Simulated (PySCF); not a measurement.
Radial density of Pu(53+) (plutonium, charge +53)

TPSS, [Kr] 4d5, high-spin 6S determinant. Computed with PySCF 2.14 in an uncontracted even-tempered set (17 s from 7.2 bohr⁻², ratio 2.5; 11 p from 9.3 bohr⁻², ratio 2.5; 8 d from 9.3 bohr⁻², ratio 2.5; 4 f from 42 bohr⁻², ratio 2.7; 3 g from 62 bohr⁻², ratio 2.7), with no relativity, point nucleus.

```
r (bohr)  4πr²ρ (e/bohr)  4πr²(ρα − ρβ)
0.000313          0.6971         0.0000
0.000526           1.894         0.0000
0.000885           5.010         0.0000
 0.00149           12.65        -0.0001
 0.00251           29.59        -0.0003
 0.00421           60.81        -0.0005
 0.00709           101.1        -0.0005
  0.0119           122.4         0.0061
  0.0201           113.8         0.0962
  0.0337           146.6         0.9446
  0.0567           168.9         5.1313
  0.0954           148.8         8.6963
   0.161           122.0        -0.0278
   0.270           64.05        21.0614
   0.454           18.46         5.8484
   0.764          0.1351         0.0506
```

A non-relativistic calculation at this Z misses sizeable relativistic shifts. Spin-orbit coupling, which splits the p, d and f shells strongly at this Z, is absent. Spin-orbit coupling is strong in this species (close to jj coupling), so the high-spin LS determinant is a model state, not a physical level.

Task: Where is the radial spin density 4πr²(ρα − ρβ) most negative, and why is it negative at all?

Result: Around r = 0.161 bohr, down to -0.0278 e/bohr: exchange with the open shell polarises the paired shells in an unrestricted calculation.
